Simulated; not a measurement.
Nudged elastic band run: AlH$_{5}$NOPSi

input.yaml

```yaml
crystal:
  periodic: [false, false, false]
  atoms:
    - { symbol: Al, position_ang: [-1.059241, 1.722751, -0.118142] }
    - { symbol: "N", position_ang: [0.055323, 0.31339, -0.067497] }
    - { symbol: Si, position_ang: [0.064544, -1.308675, 0.635186] }
    - { symbol: O, position_ang: [1.717933, -1.388288, 0.259526] }
    - { symbol: P, position_ang: [1.760953, 0.117858, -0.537911] }
    - { symbol: H, position_ang: [-2.488352, 1.527673, 0.532189] }
    - { symbol: H, position_ang: [-0.570431, 3.055182, -0.815082] }
    - { symbol: H, position_ang: [-0.2269, -1.387743, 2.091792] }
    - { symbol: H, position_ang: [-0.742928, -2.335302, -0.084115] }
    - { symbol: H, position_ang: [1.572399, -0.368145, -1.893048] }
basis:
  gaussian: { orbitals: def2-SVP }
hamiltonian:
  xc: b3lyp
neb:
  order_check: false
  images: 5
  f_tol: 0.05
  max_iterations: 60
  final_atoms:
    - { symbol: Al, position_ang: [-1.08619138, 0.86304682, -0.14650418] }
    - { symbol: "N", position_ang: [0.37273672, 0.07402327, 0.86785942] }
    - { symbol: Si, position_ang: [-0.29317494, -1.7717243, 0.3250139] }
    - { symbol: O, position_ang: [1.25631723, -1.76675456, -0.45648401] }
    - { symbol: P, position_ang: [1.91379227, -0.30665025, 0.00459878] }
    - { symbol: H, position_ang: [-2.36461924, 1.01268118, 0.78022988] }
    - { symbol: H, position_ang: [-0.63187188, 1.88182096, -1.26721499] }
    - { symbol: H, position_ang: [0.48998238, 0.27905511, 1.86199075] }
    - { symbol: H, position_ang: [-1.18317213, -0.78295161, -0.79170855] }
    - { symbol: H, position_ang: [1.60950098, 0.46615439, -1.174883] }
  initial_path:
    images:
      - { positions_ang: [[-1.059241, 1.722751, -0.118142], [0.055323, 0.31339, -0.067497], [0.064544, -1.308675, 0.635186], [1.717933, -1.388288, 0.259526], [1.760953, 0.117858, -0.537911], [-2.488352, 1.527673, 0.532189], [-0.570431, 3.055182, -0.815082], [-0.2269, -1.387743, 2.091792], [-0.742928, -2.335302, -0.084115], [1.572399, -0.368145, -1.893048]] }
      - { positions_ang: [[-1.02509503, 1.56537056, -0.09183839], [0.11332126, 0.26016393, 0.2489825], [0.02159592, -1.38094083, 0.56041107], [1.6759507, -1.43620343, 0.07421465], [1.79505887, 0.12226758, -0.33536434], [-2.2785204, 1.81586086, 0.60779191], [-0.77185509, 2.41697413, -1.08386836], [-0.12749501, -1.24141777, 1.9246772], [-0.85795197, -2.12458875, -0.23497076], [1.53829075, -0.04878529, -1.66713748]] }
      - { positions_ang: [[-0.99094906, 1.40799013, -0.06553479], [0.17131952, 0.20693786, 0.565462], [-0.02135217, -1.45320665, 0.48563614], [1.63396841, -1.48411887, -0.11109671], [1.82916473, 0.12667717, -0.13281767], [-2.06868879, 2.10404872, 0.68339481], [-0.97327918, 1.77876627, -1.35265472], [-0.02809003, -1.09509254, 1.7575624], [-0.97297593, -1.9138755, -0.38582651], [1.5041825, 0.27057443, -1.44122696]] }
      - { positions_ang: [[-0.95680309, 1.25060969, -0.03923118], [0.22931779, 0.15371179, 0.88194151], [-0.06430025, -1.52547248, 0.41086121], [1.59198611, -1.5320343, -0.29640806], [1.8632706, 0.13108675, 0.06972899], [-1.85885719, 2.39223658, 0.75899772], [-1.17470327, 1.1405584, -1.62144108], [0.07131496, -0.94876731, 1.5904476], [-1.0879999, -1.70316225, -0.53668227], [1.47007424, 0.58993414, -1.21531644]] }
      - { positions_ang: [[-0.99993252, 1.12142207, -0.07498885], [0.2771241, 0.12714895, 0.87724748], [-0.14059182, -1.60755642, 0.38224544], [1.48009648, -1.61027439, -0.34976671], [1.88011116, -0.01482558, 0.04801892], [-2.02744454, 1.93238478, 0.76607511], [-0.99375947, 1.38764592, -1.50336571], [0.21087076, -0.53949317, 1.68096199], [-1.11972398, -1.39642537, -0.62169103], [1.51654982, 0.54867422, -1.20183863]] }
      - { positions_ang: [[-1.04306195, 0.99223444, -0.11074652], [0.32493041, 0.10058611, 0.87255345], [-0.21688338, -1.68964036, 0.35362967], [1.36820685, -1.68851447, -0.40312536], [1.89695171, -0.16073792, 0.02630885], [-2.19603189, 1.47253298, 0.7731525], [-0.81281567, 1.63473344, -1.38529035], [0.35042657, -0.13021903, 1.77147637], [-1.15144805, -1.08968849, -0.70669979], [1.5630254, 0.50741431, -1.18836081]] }
      - { positions_ang: [[-1.08619138, 0.86304682, -0.14650418], [0.37273672, 0.07402327, 0.86785942], [-0.29317494, -1.7717243, 0.3250139], [1.25631723, -1.76675456, -0.45648401], [1.91379227, -0.30665025, 0.00459878], [-2.36461924, 1.01268118, 0.78022988], [-0.63187188, 1.88182096, -1.26721499], [0.48998238, 0.27905511, 1.86199075], [-1.18317213, -0.78295161, -0.79170855], [1.60950098, 0.46615439, -1.174883]] }
```

Launched with:

```bash
$ dft run input.yaml --threads 2 --pin off --max-ram 3072MiB --backend cpu --events-out ev --progress --plain --runs-dir out
```

Output, in part (warnings, iteration lines, the closing report on the highest movable image, with atoms numbered from 0):

```
NEB end point (image 0): max|allowed force component| = 1.055e-2 eV/Å (the criterion of neb.relax_end_points is 1.000e-2)
NEB end point (image 6): max|allowed force component| = 1.608e-2 eV/Å (the criterion of neb.relax_end_points is 1.000e-2)
NEB iter   1: max|band force component| = 6.359e0 eV/Å  barrier→ = 4.8996 eV  barrier← = 4.2254 eV  Δτ_max = 0.1982 Å  (182 SCF iters)
NEB iter   2: max|band force component| = 3.131e0 eV/Å  barrier→ = 3.6965 eV  barrier← = 3.0224 eV  Δτ_max = 0.1991 Å  (149 SCF iters)
NEB iter   3: max|band force component| = 1.081e0 eV/Å  barrier→ = 2.9212 eV  barrier← = 2.2471 eV  Δτ_max = 0.1878 Å  (146 SCF iters)
NEB iter   4: max|band force component| = 9.810e-1 eV/Å  barrier→ = 2.3481 eV  barrier← = 1.6740 eV  Δτ_max = 0.0503 Å  (144 SCF iters)
NEB iter   5: max|band force component| = 7.458e-1 eV/Å  barrier→ = 2.1493 eV  barrier← = 1.4752 eV  Δτ_max = 0.0858 Å  (133 SCF iters)
NEB iter   6: max|band force component| = 2.396e0 eV/Å  barrier→ = 2.1151 eV  barrier← = 1.4410 eV  CI = image 3  Δτ_max = 0.1933 Å  (130 SCF iters)
NEB iter   7: max|band force component| = 1.962e0 eV/Å  barrier→ = 3.1079 eV  barrier← = 2.4338 eV  CI = image 3  Δτ_max = 0.1963 Å  (139 SCF iters)
NEB iter   8: max|band force component| = 6.800e-1 eV/Å  barrier→ = 3.4540 eV  barrier← = 2.7799 eV  CI = image 3  Δτ_max = 0.1800 Å  (138 SCF iters)
NEB iter   9: max|band force component| = 7.860e-1 eV/Å  barrier→ = 3.3878 eV  barrier← = 2.7137 eV  CI = image 3  Δτ_max = 0.0902 Å  (136 SCF iters)
NEB iter  10: max|band force component| = 5.305e-1 eV/Å  barrier→ = 3.3591 eV  barrier← = 2.6850 eV  CI = image 3  Δτ_max = 0.1800 Å  (127 SCF iters)
NEB iter  11: max|band force component| = 3.836e-1 eV/Å  barrier→ = 3.3165 eV  barrier← = 2.6423 eV  CI = image 3  Δτ_max = 0.1796 Å  (140 SCF iters)
NEB iter  12: max|band force component| = 2.891e-1 eV/Å  barrier→ = 3.2839 eV  barrier← = 2.6098 eV  CI = image 3  Δτ_max = 0.1799 Å  (129 SCF iters)
NEB iter  13: max|band force component| = 2.236e-1 eV/Å  barrier→ = 3.2493 eV  barrier← = 2.5752 eV  CI = image 3  Δτ_max = 0.1796 Å  (130 SCF iters)
NEB iter  14: max|band force component| = 2.525e-1 eV/Å  barrier→ = 3.2209 eV  barrier← = 2.5468 eV  CI = image 3  Δτ_max = 0.0901 Å  (130 SCF iters)
NEB iter  15: max|band force component| = 1.731e-1 eV/Å  barrier→ = 3.2064 eV  barrier← = 2.5323 eV  CI = image 3  Δτ_max = 0.1796 Å  (129 SCF iters)
NEB iter  16: max|band force component| = 8.280e-1 eV/Å  barrier→ = 3.1819 eV  barrier← = 2.5078 eV  CI = image 3  Δτ_max = 0.0901 Å  (132 SCF iters)
NEB iter  17: max|band force component| = 2.543e-1 eV/Å  barrier→ = 3.1705 eV  barrier← = 2.4964 eV  CI = image 3  Δτ_max = 0.1801 Å  (130 SCF iters)
NEB iter  18: max|band force component| = 1.402e0 eV/Å  barrier→ = 3.1529 eV  barrier← = 2.4788 eV  CI = image 3  Δτ_max = 0.0906 Å  (135 SCF iters)
NEB iter  19: max|band force component| = 6.375e-1 eV/Å  barrier→ = 3.1453 eV  barrier← = 2.4711 eV  CI = image 3  Δτ_max = 0.1821 Å  (130 SCF iters)
NEB iter  20: max|band force component| = 3.271e-1 eV/Å  barrier→ = 3.1409 eV  barrier← = 2.4668 eV  CI = image 3  Δτ_max = 0.1204 Å  (133 SCF iters)
NEB iter  21: max|band force component| = 4.239e-1 eV/Å  barrier→ = 3.1381 eV  barrier← = 2.4640 eV  CI = image 3  Δτ_max = 0.0605 Å  (129 SCF iters)
NEB iter  22: max|band force component| = 1.266e-1 eV/Å  barrier→ = 3.1359 eV  barrier← = 2.4617 eV  CI = image 3  Δτ_max = 0.0382 Å  (129 SCF iters)
NEB iter  23: max|band force component| = 8.019e-2 eV/Å  barrier→ = 3.1357 eV  barrier← = 2.4616 eV  CI = image 3  Δτ_max = 0.0137 Å  (124 SCF iters)
NEB iter  24: max|band force component| = 3.940e-2 eV/Å  barrier→ = 3.1356 eV  barrier← = 2.4614 eV  CI = image 3  Δτ_max = 0.0000 Å  (261 SCF iters)
Total energy: -27371.67483555 eV, -1005.8904970188 hartree
Atom 0 at    -1.071262     1.604412    -0.043098 Å, force     0.005941     0.003802     0.000348 eV/Å
Atom 1 at     0.118538     0.259508     0.218648 Å, force    -0.011433    -0.006623     0.003030 eV/Å
Atom 2 at     0.042790    -1.682390     0.753335 Å, force    -0.000147     0.001892     0.001716 eV/Å
Atom 3 at     1.635178    -1.648846     0.103514 Å, force     0.004722     0.009534    -0.001673 eV/Å
Atom 4 at     1.799083    -0.034999    -0.319561 Å, force     0.000447    -0.007753     0.000016 eV/Å
Atom 5 at    -2.459534     1.456116     0.695533 Å, force     0.000400     0.000181     0.000948 eV/Å
Atom 6 at    -0.658929     2.829805    -0.952208 Å, force     0.000067     0.000049    -0.001221 eV/Å
Atom 7 at    -0.012332    -0.284233     1.525358 Å, force    -0.001326    -0.000582    -0.000961 eV/Å
Atom 8 at    -0.824969    -2.429167    -0.234644 Å, force     0.001751    -0.000138    -0.001495 eV/Å
Atom 9 at     1.514737    -0.121505    -1.743979 Å, force    -0.000422    -0.000362    -0.000708 eV/Å
Dipole moment:    -0.245570     0.243566    -0.086237 e Å
```

The forces met the threshold. Neighbouring images differ by up to 1.6 eV, so the band resolves the path poorly. A vibrational analysis at the climbing image gives one clearly imaginary mode, 1505i cm⁻¹: a first-order saddle point. The orbitals stay closed-shell, which can raise the energy where a bond breaks towards radicals; this wasn't checked here.

Final band (atoms are numbered from 1 in the order of the input):

```csv
image,path coordinate (Å),energy (kcal/mol),Si3–H8 (Å),N2–H8 (Å)
0,0.00,0.0,1.49,2.76
1,0.56,4.8,1.48,2.50
2,1.13,35.2,1.47,1.99
3,1.69,72.3,1.60,1.42
4,2.76,36.8,2.45,1.03
5,3.83,28.2,2.64,1.02
6,4.90,15.5,2.68,1.02
```

The run took 5.1 min on 2 threads of Arm Neoverse V2, on a shared host, peak memory 0.24 GiB.
